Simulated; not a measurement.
Results of a calculation; reference values are marked as such.
The tungsten ion W3+, configuration [Kr] 4d10 4f14 5s2 5p5.5 5d3 6s0.5 (fractional occupations, a model configuration). Code: a radial shooting solver on a logarithmic mesh with Libxc functionals. Model: Dirac Kohn-Sham, SOGGA, spin-unpolarised, spherical densities, finite nucleus; open shells are shared between the two j in proportion to 2j + 1; Fermi nuclear charge, rms radius 5.3658 fm.

X-ray form factor f0, the Fourier transform of the density (f0(0) = 71):

| sin(theta)/lambda (1/angstrom) | f0 (electrons) |
|---|---|
| 0.05 | 70.313 |
| 0.1 | 68.399 |
| 0.15 | 65.614 |
| 0.2 | 62.352 |
| 0.25 | 58.922 |
| 0.3 | 55.522 |
| 0.4 | 49.184 |
| 0.5 | 43.662 |
| 0.6 | 38.928 |
| 0.8 | 31.312 |
| 1 | 25.593 |
| 1.25 | 20.629 |
| 1.5 | 17.502 |
| 2 | 13.865 |

Cost: the run behind this needed 0.24 s of wall time on one thread (processor not recorded).
